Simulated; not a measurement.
# Nudged elastic band run: H₂C₈N

Input:

```yaml
crystal:
  lattice:
    - [5.048742, 0.0, 0.0]
    - [2.524371, 4.372339, 0.0]
    - [0.0, 0.0, 16.676426]
  atoms:
    - { symbol: H, position: [0.1666667, 0.1666667, 0.0599649] }
    - { symbol: H, position: [0.6666667, 0.1666667, 0.0599649] }
    - { symbol: H, position: [0.1666667, 0.6666667, 0.0599649] }
    - { symbol: H, position: [0.6666667, 0.6666667, 0.0599649] }
    - { symbol: C, position: [0.1666667, 0.1666667, 0.1259263] }
    - { symbol: C, position: [0.6666667, 0.1666667, 0.1259263] }
    - { symbol: C, position: [0.1666667, 0.6666667, 0.1259263] }
    - { symbol: C, position: [0.6666667, 0.6666667, 0.1259263] }
    - { symbol: C, position: [-0.1666667, 0.3333333, 0.1568253] }
    - { symbol: C, position: [0.3333333, 0.3333333, 0.1568253] }
    - { symbol: C, position: [-0.1666667, 0.8333333, 0.1568253] }
    - { symbol: C, position: [0.3333333, 0.8333333, 0.1568253] }
    - { symbol: C, position: [-0.16080644, 0.33929194, 0.24660381] }
    - { symbol: C, position: [0.33698446, 0.33238574, 0.2544866] }
    - { symbol: C, position: [-0.16769434, 0.83707311, 0.25447321] }
    - { symbol: C, position: [0.33505492, 0.83514549, 0.25899826] }
    - { symbol: C, position: [-0.01050582, 0.01882341, 0.28267159] }
    - { symbol: C, position: [0.50140118, 0.00150261, 0.27367019] }
    - { symbol: C, position: [0.00527221, 0.50537358, 0.27131579] }
    - { symbol: C, position: [0.51873711, 0.48961139, 0.28267398] }
    - { symbol: "N", position: [-0.12980095, 0.12436673, 0.37079918] }
    - { symbol: "N", position: [-0.37572995, 0.37032376, 0.37079815] }
basis:
  ecutwfc: 420.0
kpoints:
  mp_grid: { grid: [3, 3, 1] }
hamiltonian:
  xc: pbe
  pseudopotentials: { kind: paw, paw: { folder: soft_1 } }
scf:
  occupations: { method: gaussian, width: 0.02 }
  lower_state_search: "off"
neb:
  images: 5
  f_tol: 0.03
  initial_path: idpp
  max_iterations: 29
  constraints: [{ sites: [0, 1, 2, 3, 4, 5, 6, 7, 8, 9, 10, 11] }]
  final_atoms:
    - { symbol: H, position: [0.1666667, 0.1666667, 0.0599649] }
    - { symbol: H, position: [0.6666667, 0.1666667, 0.0599649] }
    - { symbol: H, position: [0.1666667, 0.6666667, 0.0599649] }
    - { symbol: H, position: [0.6666667, 0.6666667, 0.0599649] }
    - { symbol: C, position: [0.1666667, 0.1666667, 0.1259263] }
    - { symbol: C, position: [0.6666667, 0.1666667, 0.1259263] }
    - { symbol: C, position: [0.1666667, 0.6666667, 0.1259263] }
    - { symbol: C, position: [0.6666667, 0.6666667, 0.1259263] }
    - { symbol: C, position: [-0.1666667, 0.3333333, 0.1568253] }
    - { symbol: C, position: [0.3333333, 0.3333333, 0.1568253] }
    - { symbol: C, position: [-0.1666667, 0.8333333, 0.1568253] }
    - { symbol: C, position: [0.3333333, 0.8333333, 0.1568253] }
    - { symbol: C, position: [-0.16494505, 0.33514547, 0.25899826] }
    - { symbol: C, position: [0.33230569, 0.33707309, 0.25447321] }
    - { symbol: C, position: [-0.16301551, 0.83238572, 0.2544866] }
    - { symbol: C, position: [0.33919359, 0.83929192, 0.24660381] }
    - { symbol: C, position: [0.01873714, -0.01038863, 0.28267398] }
    - { symbol: C, position: [0.50527224, 0.00537356, 0.27131579] }
    - { symbol: C, position: [0.00140121, 0.50150259, 0.27367019] }
    - { symbol: C, position: [0.48949421, 0.51882339, 0.28267159] }
    - { symbol: "N", position: [0.37019908, -0.37563329, 0.37079918] }
    - { symbol: "N", position: [0.12427008, -0.12967626, 0.37079815] }
  order_check: true
```

Launched with:

```bash
$ dft run input.yaml --threads 1 --pin off --max-ram 3072MiB --backend cpu --events-out ev --progress --plain --runs-dir out
```

Output, in part (warnings, iteration lines):

```
NEB end point (image 0): max|allowed force component| = 6.358e-3 eV/Å (the criterion of neb.relax_end_points is 1.000e-2)
NEB end point (image 6): max|allowed force component| = 6.347e-3 eV/Å (the criterion of neb.relax_end_points is 1.000e-2)
NEB iter   1: max|band force component| = 5.805e0 eV/Å  barrier→ = 3.6103 eV  barrier← = 3.6103 eV  Δτ_max = 0.1987 Å  (106 SCF iters)
NEB iter   2: max|band force component| = 3.271e0 eV/Å  barrier→ = 2.5781 eV  barrier← = 2.5781 eV  Δτ_max = 0.1962 Å  (68 SCF iters)
NEB iter   3: max|band force component| = 6.534e0 eV/Å  barrier→ = 1.9861 eV  barrier← = 1.9861 eV  Δτ_max = 0.0998 Å  (66 SCF iters)
NEB iter   4: max|band force component| = 1.429e0 eV/Å  barrier→ = 1.5910 eV  barrier← = 1.5910 eV  Δτ_max = 0.1996 Å  (62 SCF iters)
NEB iter   5: max|band force component| = 8.552e-1 eV/Å  barrier→ = 1.3153 eV  barrier← = 1.3153 eV  Δτ_max = 0.1998 Å  (61 SCF iters)
NEB iter   6: max|band force component| = 6.943e-1 eV/Å  barrier→ = 1.1083 eV  barrier← = 1.1083 eV  Δτ_max = 0.1977 Å  (63 SCF iters)
NEB iter   7: max|band force component| = 1.233e0 eV/Å  barrier→ = 1.0166 eV  barrier← = 1.0166 eV  Δτ_max = 0.0993 Å  (62 SCF iters)
NEB iter   8: max|band force component| = 6.829e-1 eV/Å  barrier→ = 0.9679 eV  barrier← = 0.9679 eV  Δτ_max = 0.0999 Å  (58 SCF iters)
[... lines left out ...]
NEB iter  29: max|band force component| = 2.393e-1 eV/Å  barrier→ = 0.9330 eV  barrier← = 0.9330 eV  CI = image 3  Δτ_max = 0.2000 Å  (52 SCF iters)
Error: NEB band did not converge after 29 iterations, 1 of which met `neb.f_tol` and sent the band, or an image, back on the path (`neb.climbing`): max|band force component| = 2.39e-1 eV/Å (threshold 3.0e-2); raise `neb.max_iterations` in a new run, which can start from the last band evaluated …
```

It did not converge within its limit. The band force fell under the threshold earlier too, but the program's further tests of the path sent the band on. The band didn't meet its force threshold, so its energies are provisional: the largest band force was still 0.24 eV/Å, and over the last iterations the top moved between 0.93 and 0.98 eV. Limits of this set-up: coarse k mesh, thin slab, slab without dipole correction, no dispersion correction for a molecule that may bind weakly.

Final band (atoms are numbered from 1 in the order of the input):

| image | path coordinate (Å) | energy (eV) | C17–N21 (Å) | C20–N22 (Å) | C17–N22 (Å) |
| --- | --- | --- | --- | --- | --- |
| 0 | 0.00 | 0.00 | 1.58 | 1.58 | 2.33 |
| 1 | 1.26 | 0.61 | 1.57 | 2.56 | 2.35 |
| 2 | 2.52 | 0.89 | 2.41 | 3.63 | 3.12 |
| 3 | 3.78 | 0.93 | 3.06 | 4.13 | 3.32 |
| 4 | 4.76 | 0.84 | 2.95 | 3.31 | 2.40 |
| 5 | 5.74 | 0.51 | 2.35 | 2.79 | 1.59 |
| 6 | 6.72 | 0.00 | 2.33 | 2.33 | 1.58 |

The run took 46 min on 1 thread of Arm Neoverse V1, on a shared host, peak memory 0.75 GiB.
